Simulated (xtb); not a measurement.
xtb input (GFN1-xTB):

```bash
xtb mol.xyz --gfn 1 --sp --chrg 0 --uhf 0
```
mol.xyz:
```
6

C     -1.82422356    -0.00727496    -0.06648002
C     -0.54561495     0.31879722    -0.02996540
C      0.69460172    -0.03732280     0.02657261
O      1.85279792    -0.16939667     0.07307410
H     -2.60217544     0.74973474    -0.11870559
H     -2.16878719    -1.03975820    -0.04665032
```

Output:

```
           -------------------------------------------------
          |                Calculation Setup                |
           -------------------------------------------------

           -------------------------------------------------
          |                 G F N 1 - x T B                 |
           -------------------------------------------------

        Reference                      10.1021/acs.jctc.7b00118
      * Hamiltonian:
        H0-scaling (s, p, d)           1.850000    2.250000    2.000000
        zeta-weighting                 0.000000
      * Dispersion:
        s8                             2.400000
        a1                             0.630000
        a2                             5.000000
        s9                             0.000000
      * Repulsion:
        kExp                           1.500000
        rExp                           1.000000
      * Coulomb:
        alpha                          2.000000
        third order                    atomic
        anisotropic                    false
      * Halogen bond correction:
        rad-scale                      1.300000
        damping                        0.440000

          ...................................................
          :                      SETUP                      :
          :.................................................:
          :  # basis functions                  20          :
          :  # atomic orbitals                  20          :
          :  # shells                           12          :
          :  # electrons                        20          :
          :  # halogen bonds                     0          :
          :  max. iterations                   250          :
          :  Hamiltonian                  GFN1-xTB          :
          :  restarted?                      false          :
          :  GBSA solvation                  false          :
          :  PC potential                    false          :
          :  electronic temp.          300.0000000     K    :
          :  accuracy                    1.0000000          :
          :  -> integral cutoff          0.2500000E+02      :
          :  -> integral neglect         0.1000000E-07      :
          :  -> SCF convergence          0.1000000E-05 Eh   :
          :  -> wf. convergence          0.2000000E-04 e    :
          :  Broyden damping             0.4000000          :
          :  net charge                          0          :
          :  unpaired electrons                  0          :
          ...................................................

 iter      E             dE          RMSdq      gap      omega  full diag
   1    -12.1540679 -0.121541E+02  0.974E+00    2.25       0.0  T
   2    -12.2100097 -0.559418E-01  0.567E+00    2.06       1.0  T
   3    -12.2016509  0.835877E-02  0.261E+00    1.92       1.0  T
   4    -12.2169907 -0.153398E-01  0.442E-01    2.04       1.0  T
   5    -12.2188280 -0.183727E-02  0.157E-01    1.99       1.0  T
   6    -12.2189808 -0.152828E-03  0.336E-02    1.99       1.2  T
   7    -12.2189847 -0.385770E-05  0.263E-03    2.00      15.5  T
   8    -12.2189847 -0.787974E-08  0.192E-03    2.00      21.2  T
   9    -12.2189847 -0.267141E-07  0.937E-05    2.00     435.6  T
  10    -12.2189847 -0.398703E-10  0.171E-05    2.00    2382.1  T

   *** convergence criteria satisfied after 10 iterations ***

         #    Occupation            Energy/Eh            Energy/eV
      -------------------------------------------------------------
         1        2.0000           -0.8280488             -22.5324
       ...           ...                  ...                  ...
         4        2.0000           -0.6242911             -16.9878
         5        2.0000           -0.6215574             -16.9134
         6        2.0000           -0.6156511             -16.7527
         7        2.0000           -0.5744873             -15.6326
         8        2.0000           -0.5580141             -15.1843
         9        2.0000           -0.4875445             -13.2668
        10        2.0000           -0.4221515             -11.4873 (HOMO)
        11                         -0.3487631              -9.4903 (LUMO)
        12                         -0.2180709              -5.9340
        13                         -0.1578467              -4.2952
        14                         -0.1399718              -3.8088
        15                         -0.0939092              -2.5554
       ...                                ...                  ...
        20                          1.2870119              35.0214
      -------------------------------------------------------------
                  HL-Gap            0.0733883 Eh            1.9970 eV
             Fermi-level           -0.3854573 Eh          -10.4888 eV

 SCC (total)                   0 d,  0 h,  0 min,  0.005 sec
 SCC setup                      ...        0 min,  0.000 sec (  2.734%)
 Dispersion                     ...        0 min,  0.000 sec (  1.224%)
 classical contributions        ...        0 min,  0.000 sec (  0.479%)
 integral evaluation            ...        0 min,  0.001 sec ( 20.150%)
 iterations                     ...        0 min,  0.002 sec ( 38.890%)
 molecular gradient             ...        0 min,  0.002 sec ( 30.262%)
 printout                       ...        0 min,  0.000 sec (  5.907%)

         :::::::::::::::::::::::::::::::::::::::::::::::::::::
         ::                     SUMMARY                     ::
         :::::::::::::::::::::::::::::::::::::::::::::::::::::
         :: total energy             -12.020956183333 Eh    ::
         :: gradient norm              0.024106516566 Eh/a0 ::
         :: HOMO-LUMO gap              1.996997751951 eV    ::
         ::.................................................::
         :: SCC energy               -12.218984698804 Eh    ::
         :: -> electrostatic           0.035843496836 Eh    ::
         :: repulsion energy           0.199352181374 Eh    ::
         :: dispersion energy         -0.001323665904 Eh    ::
         :: halogen bond corr.         0.000000000000 Eh    ::
         :: add. restraining           0.000000000000 Eh    ::
         :: total charge              -0.000000000000 e     ::
         :::::::::::::::::::::::::::::::::::::::::::::::::::::

           -------------------------------------------------
          |                Property Printout                |
           -------------------------------------------------

    * Orbital Energies and Occupations

         #    Occupation            Energy/Eh            Energy/eV
      -------------------------------------------------------------
         1        2.0000           -0.8280488             -22.5324
         2        2.0000           -0.6866972             -18.6860
         3        2.0000           -0.6650470             -18.0968
         4        2.0000           -0.6242911             -16.9878
         5        2.0000           -0.6215574             -16.9134
         6        2.0000           -0.6156511             -16.7527
         7        2.0000           -0.5744873             -15.6326
         8        2.0000           -0.5580141             -15.1843
         9        2.0000           -0.4875445             -13.2668
        10        2.0000           -0.4221515             -11.4873 (HOMO)
        11                         -0.3487631              -9.4903 (LUMO)
        12                         -0.2180709              -5.9340
        13                         -0.1578467              -4.2952
        14                         -0.1399718              -3.8088
        15                         -0.0939092              -2.5554
        16                          0.1694312               4.6105
Note: The following floating-point exceptions are signalling: IEEE_DENORMAL
normal termination of xtb
        17                          0.2909129               7.9161
        18                          0.3482305               9.4758
        19                          0.6546486              17.8139
        20                          1.2870119              35.0214
      -------------------------------------------------------------
                  HL-Gap            0.0733883 Eh            1.9970 eV
             Fermi-level           -0.3854573 Eh          -10.4888 eV

  Mulliken/CM5 charges         n(s)   n(p)   n(d)
     1C     0.05328 -0.04274   1.066  2.881  0.000
     2C    -0.19538 -0.20134   1.093  3.102  0.000
     3C     0.43806  0.47817   1.041  2.521  0.000
     4O    -0.38545 -0.42799   1.731  4.654  0.000
     5H     0.04567  0.09791   0.954  0.000  0.000
     6H     0.04383  0.09599   0.956  0.000  0.000

Wiberg/Mayer (AO) data.
largest (>0.10) Wiberg bond orders for each atom

 ---------------------------------------------------------------------------
     #   Z sym  total        # sym  WBO       # sym  WBO       # sym  WBO
 ---------------------------------------------------------------------------
     1   6 C    3.973 --     2 C    1.831     5 H    0.972     6 H    0.962
                             4 O    0.119
     2   6 C    3.844 --     1 C    1.831     3 C    1.795     4 O    0.207
     3   6 C    3.835 --     4 O    1.904     2 C    1.795
     4   8 O    2.246 --     3 C    1.904     2 C    0.207     1 C    0.119
     5   1 H    1.014 --     1 C    0.972
     6   1 H    1.004 --     1 C    0.962
 ---------------------------------------------------------------------------

Topologies differ in total number of bonds
Writing topology from bond orders to xtbtopo.mol

 dipole moment from electron density (au)
     X       Y       Z
  -1.3300  -0.1922  -0.0426  total (Debye):    3.417

           -------------------------------------------------
          | TOTAL ENERGY              -12.020956183333 Eh   |
          | GRADIENT NORM               0.024106516566 Eh/α |
          | HOMO-LUMO GAP               1.996997751951 eV   |
           -------------------------------------------------

------------------------------------------------------------------------
------------------------------------------------------------------------
 total:
 SCF:
```
